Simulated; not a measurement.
Mulliken charges of `[CH3][GeH2][CH]=[Se]` from ωB97M-V/def2-TZVPP (PBE0-D4/def2-TZVP geometry).

```csv
atom,x (Å),y (Å),z (Å),charge (e)
C1,-1.303,0.671,-0.233,-0.450
Ge2,0.118,-0.193,0.767,0.196
C3,1.588,-0.695,-0.426,-0.298
Se4,1.611,-0.406,-2.154,-0.025
H5,-1.685,-0.004,-0.998,0.137
H6,-2.117,0.948,0.439,0.131
H7,-0.923,1.567,-0.723,0.136
H8,-0.366,-1.483,1.462,0.012
H9,0.707,0.734,1.851,0.012
H10,2.453,-1.190,0.017,0.149
```

Problem. By hand: the dipole of these point charges (1 e Å = 4.8032 D).

Solution. Σ q r = (-0.168, 0.028, 0.301) e Å, of length 0.346 e Å = 1.66 D.

Problem. How does the dipole of the full density compare? (An estimate is asked.)

Solution. Computed: (-0.137, 0.024, 0.245) e Å, 1.35 D; the point charges give 1.23 times that, at 0° from its direction.

Point charges leave out the atoms' own dipoles, such as those of lone pairs, and Mulliken's split depends on the basis, so the two needn't agree.

Wall times of runs on this molecule (10 atoms): PBE0-D4/def2-TZVPP single point, 4.1 s; wB97M-V/def2-TZVPP single point, 15 s; PBE0-D4/def2-TZVP relaxation, 49 s. They ran on 4 threads of Arm Neoverse V1. The hosts were shared, and the program was a development build.
